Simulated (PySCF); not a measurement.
Species: C5H4O3.
Bonds: O1–C2 (double), C2–O3, C2–C4, C4–C5 (aromatic), C5–C6 (aromatic), C6–C7 (aromatic), C7–O8 (aromatic), C4–O8 (aromatic). Hydrogens: H9 on O3; H10 on C5; H11 on C6; H12 on C7.

Probes without a nucleus sit at each ring's centroid and 1 Å off its mean plane on both sides; NICS is minus the shielding there, NICSzz its component along the normal. Level: GIAO PBE0/pcSseg-1 (PySCF, non-relativistic, gas phase) on the GFN2-xTB geometry, one conformer.

Ring bond lengths (Å), with Mayer bond orders in brackets: C4–C5 1.376 (1.48), C5–C6 1.407 (1.30), C6–C7 1.367 (1.55), C7–O8 1.331 (1.14), O8–C4 1.350 (1.03).

Q: Give the NICS values of each ring in ppm.

A: 
| ring | type | NICS(0) | NICS(1), two faces | NICS(1)zz, two faces | rms pucker (Å) | centre to ring atoms, mean (Å) |
| --- | --- | --- | --- | --- | --- | --- |
| C4–C5–C6–C7–O8 | 5-membered ring with O; formal bonds all aromatic | -11.8 | -10.6 / -10.6 | -26.6 / -26.6 | 0.00 | 1.16 |

Q: What can be read from them?

A: 
- C4–C5–C6–C7–O8: mean NICS(1)zz -26.6 ppm, shielded. For a flat ring without four-coordinate atoms the NICS criterion counts such a value as aromatic.

Q: And the bond-length index? Use HOMA with the parameters of Krygowski (1993).

A: 
- C4–C5–C6–C7–O8: HOMA 0.58; the largest term is that of O8–C4, α(R − Ropt)² = 1.15.

Q: At the second NICS(1) probe listed for ring C4–C5–C6–C7–O8, 1 Å off the ring, what do the in-plane components average?

A: The isotropic value is a third of the trace: (3 × -10.6 − (-26.6))/2 = -2.6 ppm.

Q: Give the inner angles of the rings and the Hirshfeld charges of the ring atoms.

A: 
- C4–C5–C6–C7–O8: C4 110.0° (+0.033 e), C5 106.0° (-0.058 e), C6 105.8° (-0.081 e), C7 111.2° (+0.030 e), O8 107.1° (-0.049 e); sum 540.0° against 540° for a flat convex ring.

Q: How shielded are the nuclei of the rings and their hydrogens (means over atoms taken as equivalent)?

A: 
| atoms | environment | σ isotropic (ppm) | principal values of the symmetric part, first atom (ppm) |
| --- | --- | --- | --- |
| C4 | substituted aromatic carbon | 36.9 | -28.6, 43.7, 95.5 |
| C5 | aromatic CH carbon | 57.3 | -32.6, 38.8, 165.7 |
| C6 | aromatic CH carbon | 67.8 | -17.8, 59.4, 161.9 |
| C7 | aromatic CH next to a ring oxygen | 35.6 | -45.4, 44.4, 107.8 |
| O8 | furan-type oxygen | 28.0 | -136.4, -40.5, 260.9 |
| H10 | aromatic hydrogen | 23.93 | 21.6, 23.9, 26.4 |
| H11 | aromatic hydrogen | 24.87 | 22.9, 25.8, 25.9 |
| H12 | aromatic hydrogen | 24.09 | 21.0, 25.5, 25.8 |

Hardware: one thread, x86-64 server, no GPU, on a shared host. Cost: 26 s of wall time. This is the whole shielding run at PBE0/pcSseg-1, SCF included.

The values belong to the conformer `[O:1]=[C:2]([OH:3])[c:4]1[cH:5][cH:6][cH:7][o:8]1`: O1–C2–C4–C5 0°, H–O3–C2–O1 0°.
